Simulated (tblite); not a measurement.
C₄H₁₁BO₂Si.
Numbering: `[CH3:1][O+:2]1[BH2-:3][SiH2:4][C@@H:5]([CH:6]=[O:7])[CH2:8]1` (hydrogens: H9, H10, H11 on C1; H12, H13 on B3; H14, H15 on Si4; H16 on C5; H17 on C6; H18, H19 on C8)
Bond orders are those of one Lewis drawing.

Computed with GFN2-xTB (tblite), gas phase: L-BFGS steps from a force-field or distance-geometry start until the largest atomic force falls under 0.01 eV/Å.

At the end of the run (lengths in Å): O2–B3 1.645, Si4–C5 1.983, B3–Si4 1.970, C5–C6 1.457, B3–H13 1.187, C1–H9 1.088, C8–H18 1.098, Si4–C5–C6 106.4°, O2–B3–Si4 99.5°, C5–C6–O7 125.8°, B3–O2–C8 111.7°, C1–O2–B3–Si4 166°, O2–B3–Si4–C5 -12°, B3–Si4–C5–C6 -133°, H16–C5–C6–O7 -147°, H17–C6–C5–Si4 -81°.

**Question.** These geometries were met on the way; a selection of coordinates is given. Order them by energy above the end point, lowest first.
A. O2–B3 1.654, Si4–C5 1.962, B3–Si4 1.962, C5–C6 1.476, B3–H13 1.183, C1–H9 1.088, C8–H18 1.097, Si4–C5–C6 119.3°, O2–B3–Si4 100.1°, C5–C6–O7 126.3°, B3–O2–C8 110.1°, C1–O2–B3–Si4 169°, O2–B3–Si4–C5 -11°, B3–Si4–C5–C6 -143°, H16–C5–C6–O7 -101°, H17–C6–C5–Si4 -37°
B. O2–B3 1.502, Si4–C5 1.852, B3–Si4 1.914, C5–C6 1.495, B3–H13 1.197, C1–H9 1.115, C8–H18 1.125, Si4–C5–C6 112.9°, O2–B3–Si4 106.6°, C5–C6–O7 120.4°, B3–O2–C8 106.7°, C1–O2–B3–Si4 153°, O2–B3–Si4–C5 -9°, B3–Si4–C5–C6 -139°, H16–C5–C6–O7 -57°, H17–C6–C5–Si4 3°
C. O2–B3 1.677, Si4–C5 1.938, B3–Si4 1.966, C5–C6 1.503, B3–H13 1.187, C1–H9 1.086, C8–H18 1.095, Si4–C5–C6 116.9°, O2–B3–Si4 98.9°, C5–C6–O7 125.0°, B3–O2–C8 112.9°, C1–O2–B3–Si4 157°, O2–B3–Si4–C5 -6°, B3–Si4–C5–C6 -138°, H16–C5–C6–O7 -53°, H17–C6–C5–Si4 1°
D. O2–B3 1.642, Si4–C5 1.922, B3–Si4 1.921, C5–C6 1.495, B3–H13 1.159, C1–H9 1.084, C8–H18 1.085, Si4–C5–C6 115.4°, O2–B3–Si4 103.8°, C5–C6–O7 123.9°, B3–O2–C8 109.3°, C1–O2–B3–Si4 156°, O2–B3–Si4–C5 -6°, B3–Si4–C5–C6 -139°, H16–C5–C6–O7 -55°, H17–C6–C5–Si4 2°
E. O2–B3 1.675, Si4–C5 1.952, B3–Si4 1.976, C5–C6 1.456, B3–H13 1.185, C1–H9 1.091, C8–H18 1.101, Si4–C5–C6 115.0°, O2–B3–Si4 99.8°, C5–C6–O7 125.6°, B3–O2–C8 111.8°, C1–O2–B3–Si4 167°, O2–B3–Si4–C5 -9°, B3–Si4–C5–C6 -143°, H16–C5–C6–O7 -120°, H17–C6–C5–Si4 -53°

**Answer.** E (0.138 eV), A (0.267 eV), C (0.454 eV), D (0.738 eV), B (1.214 eV).

| step | E above end (eV) | rms distance from the end, all atoms (Å) | largest force (eV/Å) | rms shift of all bonds from the end (Å) |
| --- | --- | --- | --- | --- |
| 61 | 0.138 | 0.216 | 0.356 | 0.010 |
| 56 | 0.267 | 0.305 | 0.390 | 0.008 |
| 11 | 0.454 | 0.474 | 0.198 | 0.017 |
| 3 | 0.738 | 0.487 | 0.865 | 0.024 |
| 0 | 1.214 | 0.491 | 2.560 | 0.049 |

Rows stand in the order of the answer.

Cost: the GFN2-xTB geometry optimisation behind this (19 atoms in its input) needed 1.2 s on one thread of Arm Neoverse V1, with a peak memory of 0.18 GiB. The host was shared, so the time is rough.
